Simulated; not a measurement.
Cm XXVII, 70 electrons, occupied as [Xe] 4f14 5d2.

Method: non-relativistic Kohn-Sham, PBE, spin-polarised, spherical densities, point nucleus; open shells are filled with parallel spins first (spin-orbit coupling, left out, can overturn this in heavy ions); relativity is left out, which matters for an element this heavy; computed with a radial shooting solver on a logarithmic mesh with Libxc functionals.

Energy parts (eV):
| part | energy |
|---|---|
| total | -765555.53 |
| kinetic | 765437.71 |
| electron-nucleus | -1768162.45 |
| Hartree | 249131.00 |
| exchange-correlation | -11961.79 |

Orbitals (lengths in bohr, moments of r in powers of bohr; r(90%) holds 90 % of the orbital's charge):
orbital  occ.  eigenvalue (eV)  <1/r>       <r^4>  r(90%)
1s up       1        -110424.2  95.44   2.761e-07  0.0280
1s down     1        -110424.2  95.44   2.761e-07  0.0280
2s up       1        -19876.56  22.68  0.00004286   0.101
2s down     1        -19875.81  22.68  0.00004286   0.101
2p up       3        -19280.89  22.72  0.00002650  0.0893
2p down     3        -19280.31  22.72  0.00002650  0.0893
3s up       1        -5570.915  8.972    0.001355   0.237
3s down     1        -5570.576  8.972    0.001355   0.237
3p up       3        -5277.357  8.939    0.001170   0.229
3p down     3        -5277.033  8.940    0.001169   0.229
3d up       5        -4729.893  8.895   0.0007383   0.205
3d down     5        -4729.394  8.895   0.0007383   0.205
4s up       1        -1909.524  4.123     0.02474   0.488
4s down     1        -1909.016  4.124     0.02470   0.488
4p up       3        -1771.640  4.052     0.02507   0.490
4p down     3        -1771.080  4.053     0.02502   0.490
4d up       5        -1514.417  3.915     0.02505   0.493
4d down     5        -1513.727  3.915     0.02499   0.492
4f up       7        -1157.182  3.706     0.02280   0.484
4f down     7        -1156.475  3.708     0.02270   0.483
5s up       1        -869.1888  2.089      0.3117   0.914
5s down     1        -865.5377  2.091      0.3116   0.914
5p up       3        -809.9052  2.027      0.3443   0.938
5p down     3        -806.2371  2.028      0.3446   0.939
5d up       2        -702.6941  1.902      0.4222   0.991
5d down     0        -699.0429  1.902      0.4235   0.992

The highest occupied level is 5d up at -702.69 eV. Spin moment in Bohr magnetons: 2. For comparison, the ionisation energy in NIST's Atomic Spectra Database is 723 eV (theoretical). In exact Kohn-Sham theory the highest level is minus the ionisation energy, but local and semilocal functionals leave it too shallow, through self-interaction and a potential that decays too fast; potentials with the right tail come closer. The spin density at the nucleus is -3.180 e/bohr^3 (1s -0.164, 2s -0.651, 3s -0.756, 4s 0.100, 5s -1.710). The electron density at the nucleus is 6.397e+05 e/bohr^3. Summed over all electrons, <r^2> = 9.519 bohr^2, which gives a Langevin (diamagnetic) susceptibility term of -7.54 x 10^-6 cm^3/mol. Virial ratio -V/T = 2.00015.

Time and hardware: the calculation behind this took 0.22 s on one thread (processor not recorded).
